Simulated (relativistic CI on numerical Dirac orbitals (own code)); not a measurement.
Method of calculation: Dirac-Coulomb-Breit CI, orbitals from a KLI potential per configuration, QED by a radiative potential, unscaled Slater integrals (own radial code, finite nucleus).

Configuration list (outside the closed core 1s2): 2s2 2p2, 2s 2p3, 2p4, 2s2 2p 3s, 2p3 3s, 2s2 2p 3p, 2p3 3p, 2s2 2p 3d, 2p3 3d, 2s 2p2 3s, 2s 2p2 3p, 2s 2p2 3d, 2s2 2p 4s, 2s2 2p 4p, 2s2 2p 4d, 2s2 2p 4f, 2s2 3s2, 2s2 3s 3p, 2s2 3s 3d, 2s2 2p 5s, 2s2 3p2, 2s 2p2 4s, 2s2 2p 5p, 2s2 2p 5d, 2s2 2p 5f, 2s2 2p 5g, 2s 2p2 4p, 2s2 3p 3d, 2s 2p2 4d, 2s 2p2 4f, 2s 2p 3s2, 2s2 3d2, 2s 2p 3s 3p, 2s 2p 3s 3d, 2s 2p 3p2, 2s 2p 3p 3d. Levels of other configurations are missing.

At this charge energies of transitions that change n are usually good to better than 1 %, and those within a shell (Δn = 0) to a few per cent.

Outline of the computed level scheme of Fr LXXXII. Lowest level of each configuration: 2s2 2p2 3P_0 at 0.0 eV; 2s 2p3 3P°_2 at 3438.2 eV; 2p4 3P_2 at 7035.3 eV; 2s2 2p 3s 3P°_0 at 15388.1 eV; 2s2 2p 3p 3D_1 at 15503.0 eV; 2s 2p2 3s 5P_1 at 15761.3 eV; 2s 2p2 3p 3P°_1 at 15887.8 eV; 2s2 2p 3d 3F°_2 at 16507.5 eV; 2s 2p2 3d 3D_1 at 16883.3 eV.

Some strong electric-dipole decays among the lowest 45 levels: 2s2 2p 3d 3D°_1 → 2s2 2p2 3P_0 (4.1e+15 s⁻¹); 2s 2p2 3d 3D_3 → 2s 2p3 3P°_2 (3.0e+15 s⁻¹); 2s2 2p 3d 3F°_3 → 2s2 2p2 1D_2 (3.0e+15 s⁻¹); 2s 2p2 3d 3D_2 → 2s 2p3 1P°_1 (2.7e+15 s⁻¹); 2s2 2p 3d 3P°_2 → 2s2 2p2 3P_1 (2.6e+15 s⁻¹); 2s 2p2 3p 3P°_1 → 2s2 2p2 3P_0 (1.1e+15 s⁻¹); 2s 2p2 3p 3D°_1 → 2s2 2p2 3P_0 (9.5e+14 s⁻¹); 2s2 2p 3s 3P°_0 → 2s2 2p2 3P_1 (5.5e+14 s⁻¹).

LS names give the leading component of a level, which can be under half, so a name can repeat, a term be missing and a line seem to break the LS rules.

Run time: the run behind this took 6.1 s of wall time on one thread (processor not recorded).
